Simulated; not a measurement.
The aim was a calculation of C$_{2}$HF$_{3}$O$_{2}$, charge +1, doublet, at the geometry of the source list (a state made from the parent by changing its charge; the spin is typed, not shown lowest) with MP2/STO-3G run with an electronic-structure code.

The program was given this input:
Input:
```yaml
crystal:
  periodic: [true, true, true]
  atoms:
    - {symbol: O, position_ang: [1.24100000, -0.78730000, 0.34200000]}
    - {symbol: C, position_ang: [0.60540000, 0.29700000, -0.04900000]}
    - {symbol: O, position_ang: [1.08720000, 1.34450000, -0.34540000]}
    - {symbol: C, position_ang: [-0.93040000, 0.01890000, -0.07510000]}
    - {symbol: F, position_ang: [-1.37440000, -0.33420000, 1.13520000]}
    - {symbol: F, position_ang: [-1.61140000, 1.09280000, -0.46180000]}
    - {symbol: F, position_ang: [-1.22270000, -0.97700000, -0.91730000]}
    - {symbol: H, position_ang: [2.20530000, -0.65460000, 0.37150000]}
basis:
  gaussian:
    orbitals: STO-3G
total_charge: 1
magnetization: {spin_polarized: true, initial_magnetization: 1}
correlation: {method: mp2}
```

Output, abridged:

```
Error: YAML parse error: error: line 2 column 3: crystal: missing field `lattice` (a structure is typed as `lattice` and `atoms`, a molecule's as `atoms` in Å alone, or read from a run's directory, `checkpoint`)
 --> <input>:2:3
  |
1 | crystal:
2 |   periodic: [true, true, true]
  |   ^ crystal: missing field `lattice` (a structure is typed as `lattice` and `atoms`, a molecule's as `atoms` in Å alone, or read from a run's directory, `checkpoint`)
3 |   atoms:
4 |     - {symbol: O, position_ang: [1.24100000, -0.78730000, 0.3420000…
  |
```

Q: Find the mistake and give the fix.

A: periodic was left true beside a Gaussian basis. The program stops before any SCF cycle: `Error: YAML parse error: error: line 2 column 3: crystal: missing field 'lattice' (a structure is typed as 'lattice' and 'atoms', a molecule's as 'atoms' in Å alone, or read from a run's directory, 'checkpoint')`. Mend: periodic: [false, false, false].
```diff
 crystal:
-  periodic: [true, true, true]
+  periodic: [false, false, false]
   atoms:
```
The mended run converges to -517.12776 Eh.
